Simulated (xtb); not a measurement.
Someone meant to run xtb 6.7.1 with GFN2-xTB with ALPB(water) on CCl$_{2}$F, doublet, at a GFN2-xTB geometry.

Here is a job for xtb.
```
$ xtb mol.xyz --gfn 2 --uhf 1 --alpb water --json

# file mol.xyz
4

F     -0.04318586     1.60871049    -0.07231913
C     -0.01635213     0.31964443     0.30494405
Cl     1.47801092    -0.44134869     0.00095220
Cl    -1.44937648    -0.52313725    -0.07029291

# file .CHRG
1
```

The log (banner, timings and long lists left out):

```
   ID    Z sym.   atoms
    1    9 F      1
    2    6 C      2
    3   17 Cl     3, 4

           -------------------------------------------------
          |                Calculation Setup                |
           -------------------------------------------------

           -------------------------------------------------
          |                 G F N 2 - x T B                 |
           -------------------------------------------------

      * Solvation model:               ALPB
        Solvent                        water
        Parameter file                 internal GFN2-xTB/ALPB
        Dielectric constant                8.0200E+01
        Reference state                gsolv [1 M gas/solution]
        Free energy shift                  1.0808E-03 Eh       6.7819E-01 kcal/mol
        Temperature                        2.9815E+02 K
        Density                            1.0000E+00 kg/L
        Solvent mass                       1.8000E+01 g/mol
        Interaction kernel             P16
        Born radius scaling (c1)           1.4744E+00
        Born radii integrator          GBOBC
        Born offset                        0.0000E+00 a0       0.0000E+00 AA
        H-bond correction              true
        Ion screening                  false
        Surface tension                    1.0000E-05 Eh       1.5569E+01 dyn/cm
        Grid points                               230 per atom

          ...................................................
          :                      SETUP                      :
          :.................................................:
          :  # basis functions                  28          :
          :  # atomic orbitals                  26          :
          :  # shells                           10          :
          :  # electrons                        24          :
          :  max. iterations                   250          :
          :  Hamiltonian                  GFN2-xTB          :
          :  restarted?                      false          :
          :  GBSA solvation                   true          :
          :  PC potential                    false          :
          :  electronic temp.          300.0000000     K    :
          :  accuracy                    1.0000000          :
          :  -> integral cutoff          0.2500000E+02      :
          :  -> integral neglect         0.1000000E-07      :
          :  -> SCF convergence          0.1000000E-05 Eh   :
[...]
         :: total energy             -15.478420013306 Eh    ::
[...]
        23                         -0.0774138              -2.1065
       ...                                ...                  ...
        26                          0.1001317               2.7247
      -------------------------------------------------------------
                  HL-Gap            0.0771411 Eh            2.0991 eV
             Fermi-level           -0.4969799 Eh          -13.5235 eV

     #   Z          covCN         q      C6AA      α(0)
     1   9 F        0.839     0.004     9.328     3.608
     2   6 C        2.567     0.365    20.854     7.465
     3  17 Cl       1.039     0.316    90.246    14.534
     4  17 Cl       1.039     0.316    90.246    14.534

 Mol. C6AA /au·bohr⁶  :        703.575362
 Mol. C8AA /au·bohr⁸  :      25441.701813
 Mol. α(0) /au        :         40.141015

Wiberg/Mayer (AO) data.
largest (>0.10) Wiberg bond orders for each atom

 ---------------------------------------------------------------------------
     #   Z sym  total        # sym  WBO       # sym  WBO       # sym  WBO
 ---------------------------------------------------------------------------
     1   9 F    1.399 --     2 C    1.157     3 Cl   0.121     4 Cl   0.121
     2   6 C    3.882 --     3 Cl   1.362     4 Cl   1.362     1 F    1.157
     3  17 Cl   1.696 --     2 C    1.362     4 Cl   0.213     1 F    0.121
     4  17 Cl   1.696 --     2 C    1.362     3 Cl   0.213     1 F    0.121
 ---------------------------------------------------------------------------

Topologies differ in total number of bonds
Writing topology from bond orders to xtbtopo.mol

molecular dipole:
                 x           y           z       tot (Debye)
 q only:        0.006      -0.344       0.168
   full:        0.020      -0.737       0.018       1.875
molecular quadrupole (traceless):
                xx          xy          yy          xz          yz          zz
 q only:        4.420       0.167      -1.784       0.165       0.250      -2.636
  q+dip:        8.112       0.320      -4.215       0.264       1.031      -3.897
   full:        7.990       0.326      -4.769       0.238       1.248      -3.221

           -------------------------------------------------
          | TOTAL ENERGY              -15.478420013306 Eh   |
          | GRADIENT NORM               0.101553714486 Eh/α |
          | HOMO-LUMO GAP               2.099117229582 eV   |
           -------------------------------------------------

normal termination of xtb
```

Q: Find the mistake and give the fix.

A: A .CHRG file left from another job sets the charge, as no --chrg was typed. The run ends without an error, but with the wrong result: -15.47842 Eh against -15.89340 Eh for the correct input (260.4 kcal/mol). Signs: gap 2.10 eV in place of 4.56 eV; gradient norm 0.102 Eh/bohr in place of 0.007 Eh/bohr. Mend: delete the file or type --chrg.
```diff
-$ xtb mol.xyz --gfn 2 --uhf 1 --alpb water --json
+$ xtb mol.xyz --gfn 2 --chrg 0 --uhf 1 --alpb water --json
-# file .CHRG
-1
-
```
